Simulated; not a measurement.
`C=C([SiH3])S` + `BC(C)(F)Cl` → `BC(C)(F)[SiH3]` + `C=C(S)Cl`  (formal exchange of groups at the Si–C bond)

Calculated with an electronic-structure code (gas phase, PBE0-D4/def2-TZVP geometries, no zero-point term in ΔE). CCSD(T)/CBS adds triple-zeta CCSD(T) − MP2 to the extrapolated MP2 energy (def2 sets, frozen cores). DFT in def2-TZVPP. HSE06 is defined as in plane-wave codes. One conformer a species, not always the lowest. Close contacts that the SMILES don't draw, and that count in the energies: Cl···B 2.08 Å in `BC(C)(F)Cl`.

```csv
level,ΔE (kJ/mol)
PBE-D4,45.6
HSE06-D4,45.6
CAM-B3LYP-D4,42.5
B2PLYP,47.2
PBE-QIDH,47.5
BHLYP,45.1
HF/def2-QZVPP,46.4
CCSD/CBS(def2),41.4
```

What does CCSD(T)/CBS give? (Best estimate.)

The program gave: +44.2 kJ/mol. The listed levels differ from it by 1.4, 1.4, -1.7, 3.0, 3.3, 0.9, 2.2, -2.8 kJ/mol.

Largest T1 diagnostic among the species: 0.013.

Leaving LDA and LC-ωPBE aside and taking each functional with its dispersion term where it has one, the values, not all of them listed here, spread over 7.2 kJ/mol, from ωB97X-V to r2SCAN-D4. At CCSD(T), def2-SVP lies +7.0 kJ/mol from the extrapolated value and def2-TZVPP +2.8 kJ/mol.

CCSD(T)/CBS has its own doubt, a few kJ/mol and more with outer-core shells, so smaller differences from it don't rank the levels.

Wall-clock times of runs on species here (7 to 13 atoms): LC-wPBE/def2-TZVPP single point (4 runs), 1.1 to 3.6 s each; PBE0-D4/def2-TZVP vibrational analysis (4 runs), 74 s to 2.9 min each. They ran on 2 to 4 threads of AMD EPYC 9R45 or Arm Neoverse V2 (where recorded). Some hosts were shared, and the program was a development build.
